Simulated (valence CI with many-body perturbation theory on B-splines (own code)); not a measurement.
**E1 transitions of Sg CII**

Calculated by valence CI with perturbative core correlation (CI+MBPT): three valence electrons over a frozen Dirac-Fock core [He], radial functions for each j: 11 s, 11 p, 9 d, 7 f, 5 g, 2 h, 1 i, with the one-electron correlation potential Σ1, the two-electron term Σ2, the three-electron term Σ3, Breit, model QED; selected CI, second order for the rest (own B-spline code, finite nucleus).

The last digits are not significant, and no measured levels were compared; by estimate large intervals hold to a few tenths of a per cent, small ones and those within an open d or f shell to about a per cent.

Lines 151 to 200 of 282 in falling wavelength, among levels below 299500 × 10³ cm⁻¹, chosen from the strongest by gf and those to the six lowest levels. Wavelengths and rates use the calculated energies. Electric multipoles are in the length gauge, E1 and E2 with the static RPA response of the core. Weak lines are less certain than strong ones. Lines between different terms over intervals too small for the method are left out, as are lines whose strength nearly cancels.

Levels are named by their leading jj configuration (3d3/2^4 stands for four electrons in 3d with j = 3/2), which in mixed levels can hold well under half, so a name can repeat and another be missing. Letters in brackets count levels of one name in rising energy.

```csv
λ vac (Å),Upper,Lower,A (s⁻¹),S (a.u.)
0.6968,(2s 2p3/2 3s) J=3/2 [a],(2s 2p3/2^2) J=1/2,5.55e+14,3.71e-04
0.6957,(2p1/2^2 3s) J=1/2,(2p1/2^2 2p3/2) J=3/2,1.65e+15,5.49e-04
0.6947,(2s 2p1/2 3s) J=1/2 [b],(2s 2p1/2 2p3/2) J=3/2 [b],9.75e+14,3.23e-04
0.6939,(2p1/2 2p3/2 3s) J=5/2,(2p1/2 2p3/2^2) J=5/2,7.81e+14,7.73e-04
0.6938,(2p1/2 2p3/2 3s) J=3/2 [a],(2p1/2 2p3/2^2) J=3/2,7.30e+14,4.81e-04
0.6933,(2p1/2 2p3/2 3s) J=3/2 [b],(2p1/2 2p3/2^2) J=5/2,1.17e+15,7.69e-04
0.6930,(2p1/2 2p3/2 3s) J=1/2,(2p1/2 2p3/2^2) J=3/2,1.13e+15,3.71e-04
0.6922,(2s 2p3/2 3s) J=1/2,(2s 2p3/2^2) J=3/2,1.21e+15,3.95e-04
0.6921,(2s 2p1/2 3s) J=3/2,(2s 2p1/2 2p3/2) J=5/2,1.27e+15,8.30e-04
0.6918,(2s 2p1/2 3s) J=1/2 [a],(2s 2p1/2 2p3/2) J=3/2 [a],1.46e+15,4.79e-04
0.6916,(2s 2p3/2 3s) J=3/2 [b],(2s 2p3/2^2) J=3/2,7.35e+14,4.80e-04
0.6915,(2s 2p3/2 3s) J=5/2,(2s 2p3/2^2) J=5/2,7.94e+14,7.78e-04
0.6911,(2s^2 3s) J=1/2,(2s^2 2p3/2) J=3/2,1.67e+15,5.44e-04
0.6906,(2s 2p1/2 3s) J=3/2,(2s 2p1/2 2p3/2) J=3/2 [a],1.07e+14,6.93e-05
0.6895,(2s 2p3/2 3s) J=3/2 [a],(2s 2p3/2^2) J=5/2,1.26e+15,8.14e-04
0.6059,(2s 2p1/2 3d3/2) J=3/2 [a],(2s 2p1/2 2p3/2) J=3/2 [b],5.10e+14,2.24e-04
0.6048,(2s 2p1/2 3d3/2) J=5/2,(2s 2p1/2 2p3/2) J=3/2 [b],1.02e+14,6.67e-05
0.6044,(2p1/2^2 3d3/2) J=3/2,(2p1/2^2 2p3/2) J=3/2,1.15e+15,5.03e-04
0.6042,(2s 2p1/2 3d3/2) J=3/2 [b],(2s 2p1/2 2p3/2) J=3/2 [b],2.42e+14,1.05e-04
0.6040,(2s 2p1/2 3d3/2) J=1/2,(2s 2p1/2 2p3/2) J=3/2 [b],3.53e+14,7.68e-05
0.6018,(2s 2p1/2 3d3/2) J=3/2 [a],(2s 2p1/2 2p3/2) J=5/2,2.18e+13,9.39e-06
0.6008,(2s 2p1/2 3d3/2) J=5/2,(2s 2p1/2 2p3/2) J=5/2,1.03e+15,6.62e-04
0.6007,(2s 2p1/2 3d3/2) J=3/2 [a],(2s 2p1/2 2p3/2) J=3/2 [a],5.95e+14,2.55e-04
0.6002,(2s 2p1/2 3d3/2) J=3/2 [b],(2s 2p1/2 2p3/2) J=5/2,2.61e+14,1.11e-04
0.5997,(2s 2p1/2 3d3/2) J=5/2,(2s 2p1/2 2p3/2) J=3/2 [a],6.10e+13,3.90e-05
0.5997,(2s^2 3d3/2) J=3/2,(2s^2 2p3/2) J=3/2,1.18e+15,5.02e-04
0.5991,(2s 2p1/2 3d3/2) J=3/2 [b],(2s 2p1/2 2p3/2) J=3/2 [a],4.68e+14,1.99e-04
0.5989,(2s 2p1/2 3d3/2) J=1/2,(2s 2p1/2 2p3/2) J=3/2 [a],1.52e+14,3.23e-05
0.5918,(2s 2p1/2 3p3/2) J=5/2,(2s^2 2p3/2) J=3/2,1.43e+13,8.76e-06
0.5916,(2p1/2^2 3p3/2) J=3/2,(2s 2p1/2 2p3/2) J=3/2 [b],3.31e+13,1.35e-05
0.5899,(2s 2p1/2 3d5/2) J=5/2 [a],(2s 2p1/2 2p3/2) J=3/2 [b],7.17e+14,4.36e-04
0.5885,(2s 2p1/2 3d5/2) J=5/2 [b],(2s 2p1/2 2p3/2) J=3/2 [b],5.42e+15,3.27e-03
0.5885,(2p1/2^2 3d5/2) J=5/2,(2p1/2^2 2p3/2) J=3/2,6.88e+15,4.15e-03
0.5884,(2s 2p1/2 3d5/2) J=3/2,(2s 2p1/2 2p3/2) J=1/2,5.09e+15,2.05e-03
0.5882,(2s 2p1/2 3d5/2) J=3/2,(2s 2p1/2 2p3/2) J=3/2 [b],1.17e+15,4.70e-04
0.5861,(2s 2p1/2 3d5/2) J=5/2 [a],(2s 2p1/2 2p3/2) J=5/2,8.19e+13,4.88e-05
0.5852,(2s 2p1/2 3d5/2) J=7/2,(2s 2p1/2 2p3/2) J=5/2,6.96e+15,5.51e-03
0.5851,(2s 2p1/2 3d5/2) J=5/2 [a],(2s 2p1/2 2p3/2) J=3/2 [a],6.20e+15,3.68e-03
0.5847,(2s 2p1/2 3d5/2) J=5/2 [b],(2s 2p1/2 2p3/2) J=5/2,1.00e+15,5.92e-04
0.5845,(2s 2p1/2 3d5/2) J=3/2,(2s 2p1/2 2p3/2) J=5/2,6.51e+13,2.56e-05
0.5842,(2s^2 3d5/2) J=5/2,(2s^2 2p3/2) J=3/2,7.02e+15,4.15e-03
0.5837,(2s 2p1/2 3d5/2) J=5/2 [b],(2s 2p1/2 2p3/2) J=3/2 [a],4.98e+14,2.93e-04
0.5834,(2s 2p1/2 3d5/2) J=3/2,(2s 2p1/2 2p3/2) J=3/2 [a],4.29e+14,1.68e-04
0.4732,(2s 2p1/2 3s) J=1/2 [a],(2s 2p1/2^2) J=1/2,1.47e+14,1.54e-05
0.4726,(2s 2p1/2 3s) J=3/2,(2s 2p1/2^2) J=1/2,2.97e+14,6.19e-05
0.4719,(2s 2p3/2 3s) J=3/2 [a],(2s 2p1/2 2p3/2) J=3/2 [b],1.60e+13,3.31e-06
0.4714,(2s 2p1/2 3s) J=1/2 [b],(2s 2p1/2^2) J=1/2,1.01e+14,1.05e-05
0.4704,(2s 2p3/2 3s) J=5/2,(2s 2p1/2 2p3/2) J=5/2,2.25e+14,6.92e-05
0.4703,(2s^2 4p1/2) J=1/2,(2s 2p1/2 2p3/2) J=3/2 [b],6.27e+13,6.43e-06
0.4699,(2s^2 3s) J=1/2,(2s^2 2p1/2) J=1/2,3.26e+14,3.34e-05
```

Run time: the calculation behind this took 2.3 min of wall time on one thread of Intel Xeon Platinum 8375C (Ice Lake). The host was shared with other jobs.
